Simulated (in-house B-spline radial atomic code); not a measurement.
Successive ionisation energies of moscovium; each step leads to the configuration of the next row (after the last: [Ar] 3d10 4s1). Dirac energy differences include first-order Breit, QED and recoil terms. NIST's values go from ground level to ground level; the uncertainty of those that are theory runs from under 0.1 % in few-electron ions to several per cent in heavy many-electron ones. Computed with a B-spline radial code for spherical atoms: Dirac-Hartree-Fock, average of the configuration, finite nuclei.

For ions that NIST doesn't list, the configuration is carried over from the isoelectronic series.

```
  ion      configuration  ionisation energy (eV)  highest orbital  largest mean radius (bohr)
Mc74+           [Kr] 4d5                  5822.2            4d5/2                     0.23423
Mc75+           [Kr] 4d4                       ?                ?                           ?
Mc76+           [Kr] 4d3                  6028.1            4d5/2                     0.23271
Mc77+           [Kr] 4d2                  6132.0            4d5/2                     0.23196
Mc78+           [Kr] 4d1                  6236.6            4d5/2                     0.23121
Mc79+  [Ar] 3d10 4s2 4p6                       ?                ?                           ?
Mc80+  [Ar] 3d10 4s2 4p5                  7243.2            4p3/2                     0.22956
Mc81+  [Ar] 3d10 4s2 4p4                  7349.3            4p3/2                     0.22878
Mc82+  [Ar] 3d10 4s2 4p3                       ?                ?                           ?
Mc83+  [Ar] 3d10 4s2 4p2                  7563.1            4p3/2                     0.22725
Mc84+  [Ar] 3d10 4s2 4p1                  7670.7            4p3/2                     0.22649
Mc85+      [Ar] 3d10 4s2                  8738.6            4s1/2                      0.1999
```

Question: Fill in the row of Mc75+.

Answer: ionisation energy (eV): 5924.9; highest orbital: 4d5/2; largest mean radius (bohr): 0.23347.

Question: Fill in the row of Mc79+.

Answer: ionisation energy (eV): 7137.6; highest orbital: 4p3/2; largest mean radius (bohr): 0.23046.

Question: Fill in the row of Mc82+.

Answer: ionisation energy (eV): 7456.0; highest orbital: 4p3/2; largest mean radius (bohr): 0.22801.

Run times: 13 timed runs behind this took 0.46 to 1.1 s of wall time each (median 0.58 s), on one thread (processor not recorded).
